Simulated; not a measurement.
Geometry (Å), basis def2-QZVPPD:
```xyz
1

Zr     0.00000     0.00000     0.00000
```

Output of a run of the program:

```
Functional definition: HF
integrals: 0.02 GiB planned
255 factors; integrals over basis functions are off by at most 1.5e0 eV
252 factors; integrals over basis functions are off by at most 2.6e0 eV
mean field: 0.10 GiB planned
mean field evaluation 1: about -1246.8375 eV, gradient 2.3e1 eV
mean field evaluation 2: about -1252.1792 eV, gradient 4.0e1 eV
mean field evaluation 4: about -1262.4464 eV, gradient 8.2e0 eV
mean field evaluation 8: about -1263.2002 eV, gradient 3.5e-2 eV
mean field evaluation 16: about -1263.2412 eV, gradient 5.5e-1 eV
mean field evaluation 32: about -1263.5399 eV, gradient 2.5e-6 eV
mean field evaluation 64: about -1258.8113 eV, gradient 7.2e0 eV
mean field evaluation 96: about -1263.4102 eV, gradient 2.0e-1 eV
mean field evaluation 128: about -1263.6432 eV, gradient 6.6e-2 eV
mean field evaluation 160: about -1263.5585 eV, gradient 8.5e-1 eV
mean field evaluation 192: about -1263.6255 eV, gradient 3.1e-1 eV
mean field evaluation 224: about -1262.3933 eV, gradient 4.7e0 eV
mean field evaluation 256: about -1262.6033 eV, gradient 6.8e-1 eV
mean field evaluation 288: about -1263.6062 eV, gradient 1.8e-1 eV
mean field evaluation 320: about -1263.6243 eV, gradient 5.1e-1 eV
mean field evaluation 352: about -1262.8129 eV, gradient 4.2e0 eV
mean field evaluation 384: about -1263.5915 eV, gradient 9.8e-7 eV
mean field evaluation 416: about -1263.4261 eV, gradient 3.9e-1 eV
mean field evaluation 448: about -1262.3128 eV, gradient 7.2e0 eV
mean field evaluation 480: about -1260.0172 eV, gradient 1.6e-2 eV
mean field -1263.64343086 eV, -46.4380395558 hartree, gradient 1.9e-6 eV, S^2 4.178979; 39 other end points of the search recorded, 0 dependent functions left out
4 core orbitals not correlated
reference -1263.64343086 eV, -46.4380395558 hartree; 4, 1 occupied and 73, 76 virtual orbitals, 252 factors
second order -1.13874387 eV of doubles, -0.00000000 eV of singles
Total energy: -1264.78217473 eV, -46.4798876213 hartree
```

Problem. Write an input that produces this run.

Solution. One answer among several that fit: 
```yaml
crystal:
  periodic: [false, false, false]
  atoms:
    - {symbol: Zr, position_ang: [0.00000000, 0.00000000, 0.00000000]}
basis:
  gaussian:
    orbitals: def2-QZVPPD.json
    fitting: {mean_field: def2-universal-jkfit, correlation: def2-QZVPPD-RIFIT.json}
total_charge: -1
magnetization: {spin_polarized: true, initial_magnetization: 3}
correlation: {method: mp2, electrons: outside_noble_gas}
scf: {lower_state_search: full}
``` A basis named .json is the Basis Set Exchange file of that set.

The determinant is spin-contaminated: <S^2> is 4.18 against 3.75 for a pure state.

Keys are those of the program.
